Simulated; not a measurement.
The numbers below are computed, except where a source is named.
Neutral flerovium, configuration [Rn] 5f14 6d10 7s2 7p2 (a chosen configuration; the ground configuration is not known). Level of theory: scalar-relativistic Kohn-Sham, PBE, spin-unpolarised, spherical densities, point nucleus; hard spherical wall at 2 bohr (a radial shooting solver on a logarithmic mesh with Libxc functionals).

Normalised radial functions P(r) = r R(r), r in bohr:

```
   r/bohr * 6f (the largest magnitude, 1.17, reaches the edge; | marks zero)
 0.001913                             *
 0.002192                             *
 0.002492                             *
 0.002855                             *
  0.00327                             *
 0.003717                             *
 0.004258                             *
 0.004879                             *
  0.00559                             *
 0.006353                             *
 0.007278                             *
 0.008339                             *
 0.009477                             *
  0.01086                             *
  0.01244                             *
  0.01425                             *
   0.0162                             *
  0.01856                             *
  0.02126                             *
  0.02416                             *
  0.02769                             *
  0.03172                             *
  0.03634                             |*
   0.0413                             |*
  0.04732                             |*
  0.05421                             | *
  0.06161                             |  *
  0.07059                             |   *
  0.08087                             |    *
  0.09266                             |      *
   0.1053                             |       *
   0.1207                             |        *
   0.1382                             |         *
   0.1571                             |          *
     0.18                             |          *
   0.2062                             |        *
   0.2363                             |     *
   0.2685                             | *
   0.3076                          *  |
   0.3524                    *        |
   0.4006                *            |
   0.4589             *               |
   0.5258             *               |
   0.6024               *             |
   0.6846                   *         |
   0.7844                           * |
   0.8987                             |     *
    1.021                             |              *
     1.17                             |                     *
    1.341                             |                          *
    1.536                             |                         *
    1.746                             |                *
        2                             *
```

6f (empty): eigenvalue 133.49 eV, 2 radial nodes at r = 0.283, 0.814 bohr, <r> = 1.25 bohr, 90 % of the charge inside 1.67 bohr.

The calculation behind this took 0.27 s on one thread (processor not recorded).
